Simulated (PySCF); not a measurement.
## Correlation energy of Cr¹⁶⁺ (chromium, charge +16)

[He] 2s2 2p4, high-spin 3P determinant. All numbers are calculated (PySCF 2.14, the non-relativistic Hamiltonian (point nucleus), in an uncontracted even-tempered set (16 s from 2.4 bohr⁻², ratio 2.5; 10 p from 3.1 bohr⁻², ratio 2.5; 5 d from 18 bohr⁻², ratio 2.7; 5 f from 27 bohr⁻², ratio 2.7)). Frozen: nothing; 8 electrons correlated; the 13 highest virtual orbitals of each spin left out.

```json
{"level": "CCSD", "correlation energy (mhartree)": "-256.77"}
{"level": "(T)", "correlation energy (mhartree)": "-0.26"}
{"level": "CCSD(T)", "correlation energy (mhartree)": "-257.03"}
```

Diagnostics: T1 = 0.00027, D1 = 0.0009, largest double amplitude 0.010.

Cost of the coupled-cluster step: 56 s of wall time on 1 thread of Neoverse-N1 (shared host), for 8 correlated electrons.

Iterations:

```
CC2 = 0
CCSD nocc = (np.int64(5), np.int64(3)), nmo = (93, 93)
frozen orbitals [[93, 94, 95, 96, 97, 98, 99, 100, 101, 102, 103, 104, 105], [93, 94, 95, 96, 97, 98, 99, 100, 101, 102, 103, 104, 105]]
max_cycle = 100
direct = 0
conv_tol = 1e-08
conv_tol_normt = 1e-06
diis_space = 8
diis_start_cycle = 0
Init t2, MP2 energy = -0.250672582344692
Init E_corr(UCCSD) = -0.250672582344695
cycle = 1  E_corr(UCCSD) = -0.256337551515753  dE = -0.00566496917  norm(t1,t2) = 0.00257737
cycle = 2  E_corr(UCCSD) = -0.256729691943013  dE = -0.000392140427  norm(t1,t2) = 0.000297725
cycle = 3  E_corr(UCCSD) = -0.25677159525359  dE = -4.19033106e-05  norm(t1,t2) = 4.35629e-05
cycle = 4  E_corr(UCCSD) = -0.256770668684482  dE = 9.26569107e-07  norm(t1,t2) = 2.26365e-06
cycle = 5  E_corr(UCCSD) = -0.25677069663207  dE = -2.79475877e-08  norm(t1,t2) = 7.47381e-08
cycle = 6  E_corr(UCCSD) = -0.256770697173436  dE = -5.41366618e-10  norm(t1,t2) = 5.46505e-09
UCCSD converged
E(UCCSD) = -880.1597312419302  E_corr = -0.2567706971734364
UCCSD(T) correction = -0.00025523211786004
```
